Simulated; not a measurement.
```yaml
crystal:
  periodic: [false, false, false]
  atoms:
    - {symbol: W, position_ang: [0.069810, 0.106682, -0.716129]}
    - {symbol: C, position_ang: [0.650801, -0.917962, 1.156321]}
    - {symbol: C, position_ang: [-0.659489, -0.922916, 1.124823]}
    - {symbol: C, position_ang: [-1.081647, 0.314046, 1.167102]}
    - {symbol: C, position_ang: [-0.024044, 1.099153, 1.221495]}
    - {symbol: C, position_ang: [1.045325, 0.337332, 1.216273]}
    - {symbol: H, position_ang: [1.242999, -1.727739, 1.137321]}
    - {symbol: H, position_ang: [-1.238822, -1.737494, 1.043185]}
    - {symbol: H, position_ang: [-2.040286, 0.610559, 1.155997]}
    - {symbol: H, position_ang: [-0.034905, 2.101187, 1.275245]}
    - {symbol: H, position_ang: [1.995972, 0.655387, 1.264506]}
    - {symbol: N, position_ang: [1.480102, 0.052389, -1.651438]}
    - {symbol: O, position_ang: [2.445976, 0.047533, -2.128701]}
    - {symbol: N, position_ang: [-0.600264, 1.350350, -1.650458]}
    - {symbol: O, position_ang: [-1.030962, 2.217243, -2.123328]}
    - {symbol: C, position_ang: [-0.844503, -1.363741, -1.556838]}
    - {symbol: N, position_ang: [-1.376044, -2.222028, -1.935386]}
basis:
  gaussian: {orbitals: def2-SVPD, final_grid: {core_spheres: 5, valence_spheres: 4, degree: 11}, nuclear_model: gaussian}
magnetization: {spin_polarized: false, initial_magnetization: 2}
hamiltonian: {xc: {name: B97}}
scf: {omitted_lower_state_checks: [starts]}
output: {forces: true}
```

```sh
$ dft run in.yaml --threads 2 --pin off --events-out ev --progress --plain --max-ram 22528MiB --backend cuda --devices 0, --max-vram 18GiB
```

Shortened log:

```
Functional definition: B97
2585 factors; their error is unknown
mean field evaluation 1: about -16652.3100 eV, gradient 8.3e1 eV
mean field evaluation 2: about -16620.1002 eV, gradient 1.4e2 eV
mean field evaluation 4: about -16667.9672 eV, gradient 1.0e1 eV
mean field evaluation 8: about -16668.2274 eV, gradient 1.6e0 eV
mean field evaluation 16: about -16668.3862 eV, gradient 2.5e-1 eV
mean field evaluation 32: about -16668.3900 eV, gradient 2.7e-5 eV
mean field -16668.38997028 eV, -612.5520331673 hartree, gradient 8.4e-6 eV, S^2 2.000000; 0 other end points of the search recorded, 0 dependent functions left out
reference -16668.39000717 eV, -612.5520345230 hartree; 47, 45 occupied and 254, 256 virtual orbitals, 2585 factors
Total energy: -16668.39000717 eV, -612.5520345230 hartree
Atom 0 at     0.069810     0.106682    -0.716129 Å, force    -2.229531    -1.131893     4.739016 eV/Å
Atom 1 at     0.650801    -0.917962     1.156321 Å, force     3.249268    -3.843172     1.703588 eV/Å
Atom 2 at    -0.659489    -0.922916     1.124823 Å, force    -2.862370    -3.945977     1.088944 eV/Å
Atom 3 at    -1.081647     0.314046     1.167102 Å, force    -4.726713     1.577871     0.968460 eV/Å
Atom 4 at    -0.024044     1.099153     1.221495 Å, force    -0.364736     4.669659     1.554277 eV/Å
Atom 5 at     1.045325     0.337332     1.216273 Å, force     4.659722     0.871218     1.843173 eV/Å
Atom 6 at     1.242999    -1.727739     1.137321 Å, force     2.343285    -3.254800     0.000370 eV/Å
Atom 7 at    -1.238822    -1.737494     1.043185 Å, force    -2.219773    -3.186613    -0.304055 eV/Å
Atom 8 at    -2.040286     0.610559     1.155997 Å, force    -3.760868     1.193694     0.031120 eV/Å
Atom 9 at    -0.034905     2.101187     1.275245 Å, force    -0.137154     3.926826     0.199242 eV/Å
Atom 10 at     1.995972     0.655387     1.264506 Å, force     3.639711     1.227123     0.001382 eV/Å
Atom 11 at     1.480102     0.052389    -1.651438 Å, force    -4.109753    -1.051648     1.868713 eV/Å
Atom 12 at     2.445976     0.047533    -2.128701 Å, force    13.922951    -0.023304    -7.293781 eV/Å
Atom 13 at    -0.600264     1.350350    -1.650458 Å, force     1.203375    -6.233653     2.703380 eV/Å
Atom 14 at    -1.030962     2.217243    -2.123328 Å, force    -5.990699    12.489893    -7.039523 eV/Å
Atom 15 at    -0.844503    -1.363741    -1.556838 Å, force     4.640679     8.725942     3.198165 eV/Å
Atom 16 at    -1.376044    -2.222028    -1.935386 Å, force    -7.257395   -12.011165    -5.262469 eV/Å
Dipole moment:     0.504636     0.459705     1.097550 e Å
Checks for a lower state left out: starts
```

It took 6 s on 2 threads of AMD EPYC 7R13 on a shared host and a share (18 GiB) of an NVIDIA H100 80GB HBM3, peak host memory 1.1 GiB.

In the def2 sets W takes a core potential; there is no spin–orbit coupling.

With spin_polarized false and unpaired electrons the run is restricted open-shell.
